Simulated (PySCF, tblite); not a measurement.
Isomers of C7H18P2. Computed with GFN2-xTB (tblite): harmonic, unscaled wavenumbers at the GFN2-xTB geometry, gas phase. Errors from tens to a few hundred cm⁻¹ against measured bands are possible. Modes of hydrogen on phosphorus can be 10 to 20 % off. One conformer each.

Electronic energies: PBE0-D3(BJ)/def2-SVP at its own geometries (PySCF, gas phase).

```tsv
SMILES	electronic energy, lowest = 0 (kJ/mol)
CCP(CCP)C(C)C	45.3
CP(CCP)C(C)(C)C	38.8
CC(C)P(C)CP(C)C	0.0
```

**Question.** How do GFN2-xTB zero-point energies change the relative energies?

**Answer.** 
```json
{"SMILES": "CC(C)P(C)CP(C)C", "ZPE (kJ/mol)": "607.0", "of it from modes above 1550 cm⁻¹": "321.9", "electronic (kJ/mol)": "0.0", "with ZPE, lowest = 0 (kJ/mol)": "0.0", "lowest mode (cm⁻¹)": "13", "rings": "0"}
{"SMILES": "CP(CCP)C(C)(C)C", "ZPE (kJ/mol)": "605.1", "of it from modes above 1550 cm⁻¹": "313.5", "electronic (kJ/mol)": "38.8", "with ZPE, lowest = 0 (kJ/mol)": "36.9", "lowest mode (cm⁻¹)": "30", "rings": "0"}
{"SMILES": "CCP(CCP)C(C)C", "ZPE (kJ/mol)": "606.5", "of it from modes above 1550 cm⁻¹": "312.9", "electronic (kJ/mol)": "45.3", "with ZPE, lowest = 0 (kJ/mol)": "44.8", "lowest mode (cm⁻¹)": "45", "rings": "0"}
```

The zero-point energies span 1.9 kJ/mol, from `CP(CCP)C(C)(C)C` to `CC(C)P(C)CP(C)C`. The order is unchanged.

**Question.** And how do the electronic energies of GFN2-xTB itself compare?

**Answer.** `CC(C)P(C)CP(C)C` 12.0; `CP(CCP)C(C)(C)C` 0.0; `CCP(CCP)C(C)C` 33.2 kJ/mol, lowest = 0. Against the energies above, taken from the same isomer `CC(C)P(C)CP(C)C`, the largest difference is 50.8 kJ/mol. The two levels were optimised apart and needn't hold the same conformer.

Wall times with 27 atoms in the input: PBE0-D3(BJ)/def2-SVP geometry optimisation in PySCF (3 runs), 4.1 to 4.9 min each. They ran on one thread of Arm Neoverse V1 or Arm Neoverse V2. The hosts were shared with other jobs.
